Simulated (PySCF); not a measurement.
# Po (polonium, neutral) across methods

[Xe] 4f14 5d10 6s2 6p4, high-spin 3P determinant. Calculation: PySCF 2.14, in x2c-QZVPPall; scalar relativity by spin-free X2C-1e.

| method | E (hartree) | mean ε 6s β (eV) | mean ε 6p α (eV) | mean ε 6p β (eV) | Σ⟨r²⟩ (bohr²) | ⟨S²⟩ |
| --- | --- | --- | --- | --- | --- | --- |
| LDA | -22185.02 | -16.499 | -6.256 | -5.173 | 75.91 | 2.002 |
| UHF | -22191.83427 | -19.942 | -9.813 | -7.980 | 76.24 | 2.012 |
| r2SCAN | -22198.10 | -16.251 | -6.519 | -5.196 | 75.60 | 2.006 |
| PBE | -22198.20 | -16.095 | -6.145 | -4.998 | 76.13 | 2.003 |
| PBE0 | -22197.88 | -17.336 | -7.231 | -5.951 | 75.69 | 2.004 |

Spin-orbit coupling is strong in this species (close to jj coupling), so the high-spin LS determinant is a model state, not a physical level.
